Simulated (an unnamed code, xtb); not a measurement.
## C5H2FNS: 6 structures ranked

6 gas-phase structures of C5H2FNS, from a drawn sample of its isomers (lower ones may exist). Each was relaxed with GFN2-xTB:

A. `C#Cc1csnc1F`, a singlet
B. `C#Cc1ncc(F)s1`, a singlet
C. `C#Cc1cnc(F)s1`, a singlet
D. `N#Cc1sccc1F`, a singlet
E. `N#Cc1csc(F)c1`, a singlet
F. `N#Cc1cc(F)cs1`, a singlet

Problem. Estimate their order in r2SCAN-D4/def2-SVP energy at these geometries, lowest first.

Solution. Calculated order at r2SCAN-D4/def2-SVP: D (0.0), F (0.6), E (3.9), C (29.6), A (33.7), B (37.9) kcal/mol. Less than 1 kcal/mol parts D and F, so the order within that pair means little.

Energies above the lowest of each column, in kcal/mol; the last columns are at B3LYP-D3(BJ)/def2-SVP geometries and were run for some of them only (a dash: not run or not comparable):

```json
{"structure": "D", "GFN2-xTB": "0.7", "HF/STO-3G": "0.0", "r2SCAN-D4/def2-SVP": "0.0", "B3LYP-D3(BJ)/def2-SVP": "0.0", "CCSD(T)/def2-SVP + ΔMP2/def2-TZVPP": "0.1"}
{"structure": "F", "GFN2-xTB": "0.0", "HF/STO-3G": "1.4", "r2SCAN-D4/def2-SVP": "0.6", "B3LYP-D3(BJ)/def2-SVP": "0.5", "CCSD(T)/def2-SVP + ΔMP2/def2-TZVPP": "0.0"}
{"structure": "E", "GFN2-xTB": "2.0", "HF/STO-3G": "0.0", "r2SCAN-D4/def2-SVP": "3.9", "B3LYP-D3(BJ)/def2-SVP": "3.6", "CCSD(T)/def2-SVP + ΔMP2/def2-TZVPP": "2.4"}
{"structure": "C", "GFN2-xTB": "12.1", "HF/STO-3G": "41.0", "r2SCAN-D4/def2-SVP": "29.6", "B3LYP-D3(BJ)/def2-SVP": "–", "CCSD(T)/def2-SVP + ΔMP2/def2-TZVPP": "–"}
{"structure": "A", "GFN2-xTB": "13.9", "HF/STO-3G": "47.4", "r2SCAN-D4/def2-SVP": "33.7", "B3LYP-D3(BJ)/def2-SVP": "–", "CCSD(T)/def2-SVP + ΔMP2/def2-TZVPP": "–"}
{"structure": "B", "GFN2-xTB": "15.2", "HF/STO-3G": "46.8", "r2SCAN-D4/def2-SVP": "37.9", "B3LYP-D3(BJ)/def2-SVP": "–", "CCSD(T)/def2-SVP + ΔMP2/def2-TZVPP": "–"}
```

CCSD(T)/def2-SVP + ΔMP2/def2-TZVPP has D and F within 1 kcal/mol of each other at the bottom, and every level picks one of them. CCSD(T)/def2-SVP + ΔMP2/def2-TZVPP orders those it was run on as F (0.0), D (0.1), E (2.4) kcal/mol. Less than 1 kcal/mol parts F and D, so the order within that pair means little. Frequencies (GFN2-xTB) were run for D, E, F alone. ΔMP2 is the change of the MP2 energy from the smaller to the larger basis.

Over these structures GFN2-xTB departs from r2SCAN-D4/def2-SVP by 9.7 kcal/mol on average once a common shift is removed. The r2SCAN-D4/def2-SVP energy: about 2.4 s on a shared host (unnamed code).

Hardware for the timed runs behind this: 2 threads of Intel Xeon at 2.7 GHz. The machines were shared, and the unnamed code was a development build.
